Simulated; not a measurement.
A set of 12 reactions (isomerisation), with CCSD(T)/CBS values in kJ/mol:

```json
{"reaction": "`C/C=C1\\C=CCC1` → `C=CC1(C=C)CC1`", "ΔE": "124.6"}
{"reaction": "`CO[SiH](O)O` → `OCO[SiH2]O`", "ΔE": "167.3"}
{"reaction": "`O[Si]1(F)C[SiH2]1` → `FC1O[SiH2][SiH2]1`", "ΔE": "233.1"}
{"reaction": "`NC1(N)N[SiH2]1` → `N/C=N/[SiH2]N`", "ΔE": "-235.0"}
{"reaction": "`O=C[SiH2]CS` → `[SiH3]SC1CO1`", "ΔE": "28.1"}
{"reaction": "`C1OCO1` → `C=C(O)O`", "ΔE": "-113.5"}
{"reaction": "`BOC[SiH2]C` → `B[SiH2]COC`", "ΔE": "257.4"}
{"reaction": "`[BH2][AlH][OH]` → `O[BH][AlH2]`", "ΔE": "10.4"}
{"reaction": "`C=C1CC1F` → `C#CC(C)F`", "ΔE": "-35.8"}
{"reaction": "`CC1CO1` → `C=CCO`", "ΔE": "-34.8"}
{"reaction": "`N=CC(N)=O` → `N=C1OC1N`", "ΔE": "148.8"}
{"reaction": "`C[CH]([SiH3])[AlH][AlH2]` → `C[CH2][AlH][AlH][SiH3]`", "ΔE": "-3.9"}
```

Gas-phase electronic energies from the program, PBE0-D4/def2-TZVP geometries. CCSD(T)/CBS adds triple-zeta CCSD(T) − MP2 to the extrapolated MP2 energy (def2 sets, frozen cores). Double bonds are as drawn, so ΔE can hold a change between cis and trans. DFT in def2-TZVPP. B3LYP here is the variant with VWN-RPA as its local correlation; programs differ in this. One conformer a species, not always the lowest.

(1) Give the mean, mean absolute and largest difference (level minus CCSD(T)/CBS, kJ/mol) for: B3LYP-D4, ωB97M-V, PBE, r2SCAN, PBE0, HF/def2-TZVPP, MP2/def2-TZVPP, SCS-MP2/def2-TZVPP, CCSD/def2-TZVPP, CCSD(T)/def2-TZVPP, HF/def2-QZVPP, MP2/def2-QZVPP, SCS-MP2/def2-QZVPP, HF/CBS(def2). (Best estimate.)

The largest T1 diagnostic in the set is 0.016, for `N=C1OC1N` (customary mark 0.02).

CCSD(T)/CBS is a level of theory with its own doubt, and the functionals carry their triple-zeta basis error, so these figures describe this set and don't rank the functionals.

## Answers

(1) The program gave:
```tsv
level	mean	mean absolute	largest
B3LYP-D4	-2.5	6.0	-14.9
ωB97M-V	0.4	4.9	12.6
PBE	-4.5	15.2	31.1
r2SCAN	-1.2	8.8	23.0
PBE0	-1.3	13.0	31.5
HF/def2-TZVPP	-2.4	13.2	-48.6
MP2/def2-TZVPP	1.4	5.6	10.7
SCS-MP2/def2-TZVPP	0.2	4.7	10.6
CCSD/def2-TZVPP	0.1	3.3	9.3
CCSD(T)/def2-TZVPP	-0.6	2.5	-7.0
HF/def2-QZVPP	-2.0	13.1	-49.6
MP2/def2-QZVPP	1.9	6.7	13.9
SCS-MP2/def2-QZVPP	0.6	4.5	-9.0
HF/CBS(def2)	-2.0	13.1	-49.8
```

Wall-clock times of runs on species here (7 to 17 atoms): PBE0-D4/def2-TZVPP single point (24 runs), 0.7 to 6 s each on 2 to 4 threads, plus one NVIDIA H100 GPU for 2 of the runs; B97M-V/def2-TZVPP single point (15 runs), 1.9 to 17 s each on 2 to 4 threads, plus one NVIDIA H100 GPU for 2 of the runs; PBE0-D4/def2-TZVP relaxation (24 runs), 6 s to 2.4 min each on 2 to 4 threads, plus one NVIDIA H100 GPU for 2 of the runs; PBE0-D4/def2-TZVP vibrational analysis (13 runs), 17 s to 4.7 min each on 2 to 4 threads. They ran on various AMD EPYC, Arm Neoverse and Intel Xeon processors (where recorded). Some hosts and some GPUs were shared with other jobs. The program was a development build.
